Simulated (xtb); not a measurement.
xtb input:

```bash
xtb mol.xyz --gfn 1 --sp --chrg 1 --uhf 0
```
mol.xyz:
```
11

C     -1.54239160     0.14966775    -0.06167306
C     -0.21272039    -0.48333741    -0.22325539
C      0.97966684     0.23859983    -0.65101960
O      0.89446574    -0.05956607     0.82943703
H     -2.08877611    -0.28467441     0.77538915
H     -2.11210549    -0.07007489    -0.97071802
H     -1.48426528     1.23432464     0.03979722
H     -0.16506973    -1.56499507    -0.25622852
H      0.91132549     1.29676390    -0.87149703
H      1.82265005    -0.29118867    -1.07286526
H      0.61318598     0.72679204     1.33631456
```

Problem. What final total energy does it print?

Solution. -14.28740 Eh (GFN1-xTB).

It need not be the lowest isomer of its formula.
